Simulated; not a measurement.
Reaction (ligand exchange at a Ga–C bond): `N#[C][GaH][F]` + `C[SeH]` → `C[Se][GaH][F]` + `C#N`

Calculated with an electronic-structure code (gas phase, PBE0-D4/def2-TZVP geometries, no zero-point term in ΔE). CCSD(T)/CBS adds triple-zeta CCSD(T) − MP2 to the extrapolated MP2 energy (def2 sets, frozen cores). This one scheme is used for every species. DFT in def2-TZVPP. For Ga, Se outer-core shells are correlated without core-valence functions, which leaves a few kJ/mol of doubt a bond. Scalar relativity is left out up to krypton. Each species was taken in one conformer, which may not be the lowest.

```tsv
level	ΔE (kJ/mol)	difference from CCSD(T)/CBS
PBE-D4	-76.6	-4.5
B97M-V	-68.1	4.0
r2SCANh-D4	-74.5	-2.4
CAM-B3LYP-D4	-67.2	4.9
PBE-QIDH	-69.2	2.9
PBE	-73.2	-1.1
revPBE	-68.8	3.3
HF/def2-TZVPP	-57.7	14.4
MP2/def2-QZVPP	-70.7	1.4
SCS-MP2/def2-QZVPP	-64.9	7.2
CCSD(T)/CBS	-72.1	0
```

Largest T1 diagnostic among the species: 0.015.

In def2-TZVPP, CCSD(T) changes the Hartree–Fock value by −6.4 kJ/mol (the triples alone add −1.9 kJ/mol) and MP2 changes it by −9.0 kJ/mol. At CCSD(T), def2-SVP lies +7.5 kJ/mol from the extrapolated value and def2-TZVPP +8.0 kJ/mol. The D4 term adds −5.5 kJ/mol with B3LYP and −3.0 kJ/mol with PBE0; it sums over pairs of atoms, weighted by their polarisabilities, and B3LYP, whose exchange is more repulsive, gets the larger term.

B3LYP here is the variant with VWN-RPA as its local correlation; programs differ in this.

CCSD(T)/CBS has its own doubt, a few kJ/mol and more with outer-core shells, so smaller differences from it don't rank the levels.

Wall times of runs on species here (3 to 8 atoms): PBE-D4/def2-TZVPP single point (4 runs), 0.35 to 2.5 s each; CCSD(T)/def2-SVP single point (4 runs), 0.25 to 9.5 s each; B3LYP-D4/def2-TZVPP single point (4 runs), 0.35 to 4.9 s each; B97M-V/def2-TZVPP single point (4 runs), 0.85 to 9.5 s each; PBE0-D4/def2-TZVP relaxation (4 runs), 1.3 s to 2 min each; PBE0-D4/def2-TZVP vibrational analysis (4 runs), 3.6 s to 2.2 min each. They ran on 2 to 4 threads (processor not recorded). The program was a development build.
